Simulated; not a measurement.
Ho0.5+, configuration [Xe] 4f9.5 5d1 6s2 (fractional occupations, a model configuration).

All-electron calculation, scalar-relativistic Kohn-Sham, PBE, spin-unpolarised, spherical densities, finite nucleus; Fermi nuclear charge, rms radius 5.2022 fm. Program: a radial shooting solver on a logarithmic mesh with Libxc functionals.

Energy parts (Ry):
part                       energy
total                 -25229.5038
kinetic                27280.7278
electron-nucleus      -61757.3860
Hartree                 9786.1900
exchange-correlation    -539.0356

Orbitals (lengths in bohr, moments of r in powers of bohr; <r^-3> diverges for s and p1/2):
orbital  occ.  eigenvalue (Ry)      <r>  <r^-3>   <1/r>
1s          2        -4079.316  0.02074       -   76.04
2s          2        -683.2952  0.08810       -   17.69
2p          6        -605.5242  0.07807   13540   16.38
3s          2        -153.5652   0.2299       -   6.515
3p          6        -129.7931   0.2289    2900   6.097
3d         10        -99.60913   0.2079   386.4   5.781
4s          2        -31.25521   0.5180       -   2.754
4p          6        -23.41490   0.5487   655.3   2.525
4d         10        -12.81582   0.5932   73.58   2.233
4f        9.5         -1.24045   0.7727   10.69   1.685
5s          2         -4.44609    1.247       -   1.064
5p          6         -2.55394    1.460   89.40  0.8954
5d          1         -0.46413    2.452   3.930  0.5366
6s          2         -0.55243    3.537       -  0.3553

The highest occupied level is 5d at -6.315 eV. Summed over all electrons, <r^2> = 68.71 bohr^2, which gives a Langevin (diamagnetic) susceptibility term of -54.4 x 10^-6 cm^3/mol. The density falls to 0.001 e/bohr^3 at r = 4.92 bohr. The electron density at the nucleus is 8.474e+05 e/bohr^3 (large components only).

Time and hardware: the calculation behind this took 0.14 s of wall time on one thread (processor not recorded).
